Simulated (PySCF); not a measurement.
# Computed properties of Pt(Cp)(Me)2 (C₇H₁₁Pt), SMILES [Pt+2]([CH3])[CH3].c1cc[cH-]c1 (of its parts, which are bonded in the computed structure), charge +1, multiplicity 1

Pt(Cp)(Me)2 (C₇H₁₁Pt), SMILES [CH3][Pt+2][CH3].c1cc[cH-]c1 (of its parts, which are bonded in the computed structure), charge +1, multiplicity 1. Geometry: r2SCAN-D4/def2-SVP. The multiplicity is an assumed one; other spin states were not compared. The isomer is the one that the SMILES or the coordinates give; other isomers of the formula were not compared. The def2 effective core potentials stand for the cores of Pt; spin–orbit coupling is left out. The values are those of a single conformer. All values are computed for the isolated molecule unless a solvent is named; none is compared with measurement here.

**Structure.** The optimised structure has Cs symmetry. All 51 harmonic modes at r2SCAN-D4/def2-SVP (PySCF) are real, so it is a minimum.

**Vibrations.** The strongest infrared lines (harmonic, unscaled, degenerate partners summed) lie at 808 cm⁻¹ (116 km/mol, H 83 %, C 17 %), 1385 cm⁻¹ (46 km/mol, H 71 %, C 29 %), 3256 cm⁻¹ (31 km/mol, H 91 %, C 9 %). The softest mode is at 61 cm⁻¹ and the zero-point energy is 97.8 kcal/mol.

**Electronic structure.** M06-2X/def2-SVP (PySCF) places the frontier levels at -13.00 and -7.29 eV, a gap of 5.71 eV and a mean polarisability of 104.4 bohr³.

**Excitations.** TDDFT-CAM-B3LYP/def2-SVP (PySCF) has S1 at 2.44 eV (509 nm, f = 0.003, weak); the most intense of the 10 singlets computed lies at 5.86 eV (f = 0.08). T1 (TDA) is at 1.84 eV.
